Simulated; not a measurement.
Values are calculated unless marked as measured or tabulated.
Bh4+, 103 electrons, occupied as [Rn] 5f14 6d3.

Code: a radial shooting solver on a logarithmic mesh with Libxc functionals. Model: scalar-relativistic Kohn-Sham, PBEsol, spin-polarised, spherical densities, finite nucleus; open shells are filled with parallel spins first (spin-orbit coupling, left out, can overturn this in heavy ions); Fermi nuclear charge, rms radius 5.97 fm (estimated from 0.836 A^(1/3) + 0.57 fm).

Energy parts (hartree):
total: -41467.2336
kinetic: 52879.0467
electron-nucleus: -108572.3824
Hartree: 14840.8789
exchange-correlation: -614.7768

Orbitals (lengths in bohr, moments of r in powers of bohr; r(max) is where P^2 peaks):
orbital  occ.  eigenvalue (hartree)      <r^2>   <1/r>    r(max)
1s up       1             -6242.011  0.0001650   166.8  0.005942
1s down     1             -6242.011  0.0001650   166.8  0.005942
2s up       1             -1243.919   0.002413   39.40   0.03749
2s down     1             -1243.915   0.002413   39.40   0.03749
2p up       3             -964.6600   0.002397   29.46   0.03390
2p down     3             -964.6569   0.002397   29.46   0.03390
3s up       1             -329.9769    0.01560   14.21    0.1077
3s down     1             -329.9757    0.01560   14.21    0.1077
3p up       3             -254.9073    0.01808   11.50    0.1147
3p down     3             -254.9061    0.01808   11.50    0.1147
3d up       5             -204.7028    0.01533   10.43   0.09467
3d down     5             -204.7006    0.01533   10.43   0.09467
4s up       1             -92.65716    0.06999   6.228    0.2386
4s down     1             -92.65450    0.06999   6.228    0.2386
4p up       3             -68.30949    0.08635   5.190    0.2633
4p down     3             -68.30703    0.08634   5.190    0.2633
4d up       5             -49.18534    0.09310   4.661    0.2658
4d down     5             -49.18242    0.09310   4.661    0.2658
4f up       7             -30.74432    0.08548   4.313    0.2250
4f down     7             -30.74158    0.08548   4.313    0.2250
5s up       1             -23.88374     0.2756   2.928    0.4789
5s down     1             -23.87743     0.2756   2.928    0.4789
5p up       3             -15.89138     0.3640   2.434    0.5430
5p down     3             -15.88592     0.3640   2.434    0.5430
5d up       5              -9.09756     0.4777   2.064    0.6002
5d down     5              -9.09200     0.4772   2.064    0.6002
5f up       7              -2.87660     0.8094   1.576    0.6861
5f down     7              -2.86096     0.7970   1.584    0.6856
6s up       1              -5.13624      1.232   1.282    0.9753
6s down     1              -5.10400      1.219   1.290    0.9730
6p up       3              -3.15005      1.926  0.9906     1.187
6p down     3              -3.08689      1.894   1.001     1.179
6d up       3              -1.59165      3.700  0.6969     1.570
6d down     0              -1.50033      3.706  0.7007     1.553
7s up       0              -1.53929      6.079  0.5457     2.173
7s down     0              -1.45236      6.207  0.5377     2.189
7p up       0              -1.08408      9.727  0.4290     2.762

The highest occupied level is 6d up at -43.311 eV. The density falls to 0.001 e/bohr^3 at r = 3.39 bohr. Summed over all electrons, <r^2> = 46.86 bohr^2, which gives a Langevin (diamagnetic) susceptibility term of -37.1 x 10^-6 cm^3/mol. The spin density at the nucleus is -110.8 e/bohr^3 (1s -0.6, 2s -5.8, 3s 1.9, 4s 3.0, 5s 1.0, 6s -110.4).

Timing: the calculation behind this took 0.5 s (wall time) on one thread (processor not recorded).
